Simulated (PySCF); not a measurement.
Molecule: `InChI=1S/CH6AsB/c1-3-2/h3H,2H2,1H3`.

Molfile (atoms numbered from 1):
```
CH6AsB
     RDKit          3D

  9  8  0  0  0  0  0  0  0  0999 V2000
   -1.1363   -0.4026   -0.2113 C   0  0  0  0  0  0  0  0  0  0  0  0
   -0.0116    0.6056    0.1732 B   0  0  0  0  0  0  0  0  0  0  0  0
    1.8980    0.4073   -0.4041 As  0  0  0  0  0  3  0  0  0  0  0  0
   -0.8611   -1.1787   -0.9395 H   0  0  0  0  0  0  0  0  0  0  0  0
   -2.0642    0.0995   -0.5301 H   0  0  0  0  0  0  0  0  0  0  0  0
   -1.3962   -0.9171    0.7359 H   0  0  0  0  0  0  0  0  0  0  0  0
   -0.2860    1.6189    0.7781 H   0  0  0  0  0  0  0  0  0  0  0  0
    2.0390   -1.0964   -0.2433 H   0  0  0  0  0  0  0  0  0  0  0  0
    2.5733    0.7891    0.8993 H   0  0  0  0  0  0  0  0  0  0  0  0
  1  2  1  0
  2  3  1  0
  1  4  1  0
  1  5  1  0
  1  6  1  0
  2  7  1  0
  3  8  1  0
  3  9  1  0
M  END
```

Geometry PBE0-D3(BJ)/def2-SVP throughout; GIAO in PySCF 2.14.0 with density-fitted response routines, gas phase, one conformer, non-relativistic; equivalent atoms averaged; functional PBE0.

**Question.** How do the absolute shieldings σ depend on the basis set? (ppm; last column core-seconds on shared hosts with different chips, so compare them loosely)

**Answer.** 
```
  basis set  functions     C1    B2     As3     H7  H8/H9  H4/H5/H6  core-s
     STO-3G         34  216.4  19.9  2409.6  23.96  31.03     31.19     3.1
   pcSseg-0         55  169.8  -4.1  1821.4  22.93  29.31     31.07     3.1
      6-31G         57  178.6  19.0  1935.3  22.60  29.16     30.79     6.1
     6-31G*         72  175.4  17.3  1852.4  22.48  28.55     30.42       7
    cc-pVDZ         85  177.4  14.0  1851.8  21.85  27.99     29.74     9.3
   def2-SVP         90  175.6  11.3  1819.8  21.95  28.04     29.80     7.7
   pcSseg-1        105  164.1  -3.7  1715.6  21.98  27.98     29.68     5.8
aug-cc-pVDZ        136  176.9  11.4  1844.4  21.81  28.00     29.76      10
  def2-TZVP        146  167.5  -1.4  1751.1  22.02  28.07     29.94      15
    cc-pVTZ        187  167.5   0.3  1780.6  21.95  27.95     29.74      16
   pcSseg-2        219  164.0  -9.2  1722.6  21.91  27.95     29.67      16
```

**Question.** Which nucleus moves most, in ppm?

**Answer.** As3 (arsenic bonded to B, 2 H): from 1715.6 ppm with pcSseg-1 to 2409.6 ppm with STO-3G. The smallest spread is 1.52 ppm, at H4/H5/H6. Proton shifts span only some 12 ppm, so a few tenths of a ppm matter as much there as several ppm in carbon.

**Question.** Taking the largest basis, pcSseg-2 (219 functions), as the yardstick, rank the others by their worst heavy-atom deviation.

**Answer.** pcSseg-1 6.9 ppm (105 functions), def2-TZVP 28.5 ppm (146 functions), cc-pVTZ 58.0 ppm (187 functions), def2-SVP 97.3 ppm (90 functions), pcSseg-0 98.8 ppm (55 functions), aug-cc-pVDZ 121.8 ppm (136 functions), cc-pVDZ 129.2 ppm (85 functions), 6-31G* 129.9 ppm (72 functions), 6-31G 212.7 ppm (57 functions), STO-3G 687.0 ppm (34 functions).

Relativistic effects, spin–orbit coupling among them, are left out; they matter for As and for the light atoms bonded to it.

A small basis that lands close on one nucleus may do so by chance; judge by the trend and by all nuclei.
